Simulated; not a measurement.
System: C4H10O, charge 0, multiplicity 1. SMILES: CC(C)CO

Atoms: C1, C2, C3, C4, O5, H6, H7, H8, H9, H10, H11, H12, H13, H14, H15. Bonds: C1-C2, C1-H6, C1-H7, C1-H8, C2-C3, C2-C4, C2-H9, C3-H10, C3-H11, C3-H12, C4-O5, C4-H13, C4-H14, O5-H15.

Optimised bond lengths (Å) and angles (degrees) at several levels: HF/def2-TZVP with the program; SVWN5/def2-TZVP with the program; PBE/def2-TZVP with the program; r2SCAN/def2-TZVP with the program; B3LYP-D3(BJ)/def2-TZVP with the program; PBE0/def2-TZVP with the program; wB97X-V/def2-TZVP with the program.

```tsv
coordinate	HF/def2-TZVP	SVWN5/def2-TZVP	PBE/def2-TZVP	r2SCAN/def2-TZVP	B3LYP-D3(BJ)/def2-TZVP	PBE0/def2-TZVP	wB97X-V/def2-TZVP
C1-C2	1.528	1.508	1.531	1.526	1.528	1.521	1.528
C1-H6	1.084	1.102	1.100	1.092	1.091	1.092	?
C1-H7	1.085	1.103	1.101	1.093	1.092	1.093	?
C1-H8	1.087	1.105	1.102	1.095	1.094	1.095	?
C2-C4	1.521	1.504	1.526	1.519	1.522	1.516	1.522
C2-H9	1.087	1.108	1.105	1.098	1.095	1.097	1.098
C3-H11	1.082	1.101	1.098	1.091	1.089	1.091	?
C4-O5	1.403	1.406	1.432	1.425	1.426	1.414	?
C2-C1-H6	110.8	111.2	110.8	110.8	110.8	110.9	110.8
C2-C1-H7	111.6	112.0	111.8	111.7	111.7	111.8	111.7
C2-C1-H8	111.2	110.5	111.0	110.7	110.9	111.0	?
H6-C1-H7	107.7	107.9	107.8	107.9	107.9	107.8	107.9
H6-C1-H8	107.6	107.3	107.4	107.5	107.5	107.4	107.6
```

Question: Fill in the missing entries.

Answer: 
- C1-H6, wB97X-V/def2-TZVP: 1.094
- C1-H7, wB97X-V/def2-TZVP: 1.095
- C1-H8, wB97X-V/def2-TZVP: 1.096
- C3-H11, wB97X-V/def2-TZVP: 1.092
- C4-O5, wB97X-V/def2-TZVP: 1.423
- C2-C1-H8, wB97X-V/def2-TZVP: 110.8
